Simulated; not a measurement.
All-electron atom: neutral germanium in [Ar] 3d10 4s2 4p2. All-electron calculation, Dirac Kohn-Sham, PBE, spin-unpolarised, spherical densities, point nucleus; open shells are shared between the two j in proportion to 2j + 1; speed of light set to 411.108 atomic units (3 times the physical value, a model run). Program: a radial shooting solver on a logarithmic mesh with Libxc functionals.

Normalised radial functions P(r) = r R(r) (large component), r in bohr:

| r | 3d5/2 | 4s1/2 |
|---|---|---|
| 0.006303 | 0.0001 | 0.0627 |
| 0.00728 | 0.0002 | 0.0700 |
| 0.00834 | 0.0002 | 0.0773 |
| 0.009555 | 0.0003 | 0.0849 |
| 0.01104 | 0.0005 | 0.0930 |
| 0.01264 | 0.0008 | 0.1006 |
| 0.0146 | 0.0012 | 0.1081 |
| 0.01673 | 0.0017 | 0.1143 |
| 0.01916 | 0.0025 | 0.1191 |
| 0.02213 | 0.0038 | 0.1221 |
| 0.02536 | 0.0055 | 0.1221 |
| 0.02929 | 0.0081 | 0.1182 |
| 0.03355 | 0.0117 | 0.1100 |
| 0.03844 | 0.0168 | 0.0966 |
| 0.04439 | 0.0244 | 0.0758 |
| 0.05086 | 0.0344 | 0.0496 |
| 0.05874 | 0.0491 | 0.0149 |
| 0.06729 | 0.0681 | -0.0237 |
| 0.07772 | 0.0952 | -0.0689 |
| 0.08904 | 0.1291 | -0.1128 |
| 0.102 | 0.1727 | -0.1540 |
| 0.1178 | 0.2315 | -0.1890 |
| 0.135 | 0.3003 | -0.2082 |
| 0.1559 | 0.3880 | -0.2073 |
| 0.1786 | 0.4845 | -0.1818 |
| 0.2046 | 0.5922 | -0.1300 |
| 0.2363 | 0.7145 | -0.0485 |
| 0.2707 | 0.8314 | 0.0472 |
| 0.3126 | 0.9483 | 0.1557 |
| 0.3582 | 1.0430 | 0.2493 |
| 0.4137 | 1.1164 | 0.3201 |
| 0.4739 | 1.1517 | 0.3444 |
| 0.543 | 1.1492 | 0.3170 |
| 0.6271 | 1.1050 | 0.2291 |
| 0.7184 | 1.0280 | 0.0971 |
| 0.8297 | 0.9173 | -0.0790 |
| 0.9506 | 0.7946 | -0.2598 |
| 1.089 | 0.6638 | -0.4335 |
| 1.258 | 0.5264 | -0.5887 |
| 1.441 | 0.4056 | -0.6924 |
| 1.664 | 0.2935 | -0.7474 |
| 1.907 | 0.2058 | -0.7453 |
| 2.184 | 0.1366 | -0.6949 |
| 2.523 | 0.0827 | -0.6008 |
| 2.89 | 0.0478 | -0.4888 |
| 3.338 | 0.0244 | -0.3643 |
| 3.824 | 0.0118 | -0.2559 |
| 4.416 | 0.0048 | -0.1616 |
| 5.06 | 0.0018 | -0.0959 |
| 5.797 | 0.0006 | -0.0518 |
| 6.695 | 0.0002 | -0.0240 |
| 7.67 | 0.0000 | -0.0103 |
| 8.858 | 0.0000 | -0.0036 |
| 10.15 | 0.0000 | -0.0011 |

3d5/2: eigenvalue -30.030 eV, 0 radial nodes, <r> = 0.733 bohr, 90 % of the charge inside 1.24 bohr. 4s1/2: eigenvalue -11.435 eV, 3 radial nodes at r = 0.0620, 0.254, 0.780 bohr, <r> = 2.15 bohr, 90 % of the charge inside 3.25 bohr.

Timing: the calculation behind this took 0.11 s of wall time on one thread (processor not recorded).
